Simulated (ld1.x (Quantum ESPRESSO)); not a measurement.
lithium (Li): excitation energies, all-electron against PAW

```
Element                 : lithium (Li)
Generator               : ld1.x (Quantum ESPRESSO) 7.5
Type                    : PAW
Functional              : PBE
Relativity              : scalar-relativistic
Frozen core             : [He]
Valence charge          : 1
Reference configuration : 2s0.75 2p0.25
Partial waves           : 2s (bound): rcut 2.60, rcutus 3.10 bohr; 2s channel at 3.4 Ry: rcut 2.60, rcutus 3.10 bohr; 2p (bound): rcut 3.55, rcutus 4.50 bohr; 2p channel at 1.55 Ry: rcut 3.55, rcutus 4.50 bohr
Local potential         : all-electron potential smoothed inside 3.90 bohr (lloc = -1)
Core correction         : a·sin(br)/r model core inside 2.20 bohr
Augmentation charge     : BESSEL, radius 2.65 bohr
```

Energies are relative to the spin-unpolarised reference configuration 2s0.75 2p0.25; without spin polarisation the order of configurations can differ from experiment.

| valence configuration | charge | ΔE all-electron (eV) | error AE − PS (meV) |
| --- | --- | --- | --- |
| 2s1 2p0 | 0 | -0.446 | 0.0 |
| 2s0.5 2p0 | +0.5 | 1.602 | -0.3 |
| 2s0 2p1 | 0 | 1.341 | -0.5 |

The calculation behind this took 0.65 s on one thread (processor not recorded).
